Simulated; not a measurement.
Charge is removed step by step from the 7s up level of the radium ion Ra+, starting from [Rn] 7s(up 1, down 0). Calculated with a radial shooting solver on a logarithmic mesh with Libxc functionals: scalar-relativistic Kohn-Sham, r2SCAN, spin-polarised, spherical densities, finite nucleus; meta-GGA in the generalised Kohn-Sham scheme; Fermi nuclear charge, rms radius 5.7211 fm.

| removed (e) | E - E(0) (eV) | eigenvalue (eV) | E minus straight line (eV) |
|---|---|---|---|
| 0 | 0.000 | -8.061 | 0.000 |
| 0.25 | 2.146 | -9.102 | -0.348 |
| 0.5 | 4.545 | -10.082 | -0.442 |
| 0.75 | 7.173 | -10.917 | -0.308 |
| 1 | 9.974 | -11.220 | 0.000 |

Removing the whole electron costs 9.974 eV by Delta-SCF, against 8.061 eV from minus the eigenvalue at the starting occupation. Slater's transition state (half an electron removed) gives 10.082 eV. Integrating minus the eigenvalue over the occupation (Janak's theorem) gives 9.960 eV. In this scalar-relativistic scheme the density is built from large components alone, so the theorem holds only approximately. The mean slope of the eigenvalue, de/dn, is 3.16 eV per electron. Ionisation energy of Ra+ in the NIST Atomic Spectra Database: 10.147 eV (measured).

Beside tabulated values, note that scalar-relativistic runs lack spin-orbit coupling.

Timing: 5 timed runs behind this took 0.28 to 0.47 s of wall time each (median 0.28 s), on one thread (processor not recorded).
